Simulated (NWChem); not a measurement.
C3H4O3; SMILES O=CC1OCO1

```xyz
10

O     -0.0008    -2.4121    -0.0726
C      0.0011    -1.3054     0.3845
C      0.0005    -0.0442    -0.4712
O     -1.0238     0.8500    -0.0927
C     -0.0004     1.7584     0.2602
O      1.0238     0.8512    -0.0932
H      0.0033    -1.0996     1.4860
H      0.0003    -0.3148    -1.5457
H     -0.0012     2.6769    -0.3591
H     -0.0003     2.0253     1.3345
```
Atoms are numbered in this order, from 1.

Program: NWChem. Pople sets run with spherical d functions. All runs use the structure optimised with PBE0/def2-SVP. Atomic charges in e: unrestrained fits to the electrostatic potential beside Mulliken populations; buried atoms are poorly determined by the fit.

For level Hartree-Fock/6-31G*:

```yaml
Mulliken O1: -0.47
Mulliken C2: 0.33
Mulliken C3: 0.42
Mulliken O4: -0.67
```

Question: Estimate the same quantities for level B3LYP/def2-SVP.

Answer: 
| Quantity | Result |
|---|---|
| Mulliken O1 | -0.15 |
| Mulliken C2 | 0.19 |
| Mulliken C3 | 0.27 |
| Mulliken O4 | -0.37 |
